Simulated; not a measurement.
Values are calculated unless marked as measured or tabulated.
These are the eigenvalues of the occupied orbitals of an atom or ion with whole-number occupations (eV). Code: a radial shooting solver on a logarithmic mesh with Libxc functionals. Model: Dirac Kohn-Sham, PBE, spin-unpolarised, spherical densities, finite nucleus; Fermi nuclear charge, rms radius of each element as measured or else 0.836 A^(1/3) + 0.57 fm.

orbital  eigenvalue
1s1/2     -106776.5
2s1/2     -19708.30
2p1/2     -18999.51
2p3/2     -15750.00
3s1/2     -4928.108
3p1/2     -4602.731
3p3/2     -3860.780
3d3/2     -3333.426
3d5/2     -3180.327
4s1/2     -1238.547
4p1/2     -1092.826
4p3/2     -902.7695
4d3/2     -667.3009
4d5/2     -632.0569
4f5/2     -323.5334
4f7/2     -314.6561
5s1/2     -280.2835
5p1/2     -225.3413
5p3/2     -182.6870
5d3/2     -102.2486
5d5/2      -96.0449
6s1/2      -57.8890
6p1/2      -42.1628
6p3/2      -34.8663
6d3/2      -16.5174
7s1/2      -15.8345

Which element is it, and in what charge state? The configuration may be excited. Open shells, if any, fill j = l - 1/2 first.

Answer. Z = 89, actinium, charge +2: Ac2+ in [Hg] 6p4 7s1 6d2. The list shows which subshells hold electrons but not how many an open one holds; the 1s level, -3924 hartree, gives Z - s = 88.6 by -(Z - s)^2/2, which with screening and relativity narrows Z to a few neighbours, and the depths of the outer levels then fix element, charge and occupations together.

Run time: the run behind this took 0.27 s on one thread (processor not recorded).
